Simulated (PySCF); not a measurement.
Bond length, frequency and bond energy of InAt by level of theory

State: ¹Σ⁺ (singlet), closed shell. Set-up: PySCF, scalar-relativistic core potentials, basis sets In def2-SVPD with ECP28, At def2-SVPD with ECP60. De refers to In + At in their high-spin ground configurations, without counterpoise correction. A positive dipole means In(−)At(+).

```csv
Level,Re (Å),ωe (cm⁻¹),De (eV),μ (D),"CPU s a point (SCF and correlation, without the integrals)"
RHF,2.923,143,2.38,-4.12,0.2
RHF-MP2,2.891,151,3.33,n/a,0.39
RHF-SCS-MP2,2.905,148,3.20,n/a,n/a
RHF-CCSD,2.903,149,3.13,n/a,n/a
RHF-CCSD(T),2.902,149,3.22,n/a,12
PBE,2.901,146,3.54,-3.41,1.3
r²SCAN,2.878,152,3.46,-3.32,1.9
r²SCANh,2.873,152,3.42,-3.38,2
PBE0,2.879,151,3.43,-3.52,2.6
MN15,2.865,152,3.38,-3.50,2.1
M06-2X,2.897,148,3.05,-4.25,2.1
```

The bond length runs from 2.865 Å (MN15) to 2.923 Å (RHF). De spans 2.38 eV (RHF, mean field) to 3.54 eV (PBE, GGA). Correlation at CCSD(T) changes the Hartree–Fock bond energy by +0.84 eV; the triples alone change it by +0.09 eV.

Correlated steps freeze 8 core orbitals. Correlated levels converge slowly with the basis: in double zeta they bind strong bonds too weakly, by up to about 1 eV, and carry superposition errors of some tenths. Spin–orbit coupling is left out, which matters for elements this heavy, above all for dissociation energies. Where the molecule has an RHF reference, its open-shell atoms are computed with UHF.

The whole job (state search and all levels along the bond) took about 4.8 min on 1 thread of Arm Neoverse N1 (shared host), peak memory 0.79 GiB.
